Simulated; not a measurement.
One start relaxed at several levels (unnamed code in def2-TZVP; correlated levels with the program's default frozen cores; the program runs unrestricted): Fe(CO), multiplicity 3.

```xyz
3

Fe    -0.0325    -0.0070    -1.7848
C      0.0193    -0.0042     0.2966
O      0.0132     0.0113     1.4882
```
Charge 0, spin multiplicity 3.

MP2 started from a stationary point reached with r2SCANh/def2-TZVP. Bonds are judged by distance (1.2 times the sum of covalent radii, 1.32 for bridging hydrogen, 1.5 where pieces are held stiffly; atoms across a flat four-ring of two O, N, S or halogen bridges, and doubly bridged s-block atoms, are not joined).

The multiplicity alone is fixed; the levels may sit in different spatial states. CCSD(T) was run as well and is left out as doubtful (T1 = 0.110).

```tsv
level	first stationary point	lowering from it (kcal/mol)	final structure	point group	C–Fe bonds (Å)	C–O bonds (Å)	lowest mode (cm⁻¹)	rough cost (core-s, shared machine)
r2SCANh	minimum	0.0	same bonds	C∞v	1.776	1.146	309	300
CAM-B3LYP	minimum	0.0	same bonds	C∞v	1.773	1.141	326	90
MP2	minimum	0.0	same bonds	C∞v	1.788	1.161	325	200 (from a pre-relaxed start)
```

r2SCANh: At this level the state lies 5.38 kcal/mol above the end found at multiplicity 5, a state with doubts of its own.
r2SCANh: <S²> is 2.79 against 2.00 for a pure state, so the energy is that of a mixture of spin states.
CAM-B3LYP: No other multiplicity that converged ends lower.
CAM-B3LYP: <S²> is 2.66 against 2.00 for a pure state, so the energy is that of a mixture of spin states.
MP2: At this level the state lies 42.1 kcal/mol above the end found at multiplicity 1, which was run restricted (closed shell).
MP2: This linear structure has bending modes that are not degenerate, as happens for one component of a Π state; one real determinant describes such a state only in part.
MP2: <S²> of the reference determinant is 3.80 against 2.00 for a pure state, so the energy is that of a mixture of spin states.
MP2: Frozen core orbitals: 7, fewer than the noble-gas cores hold.
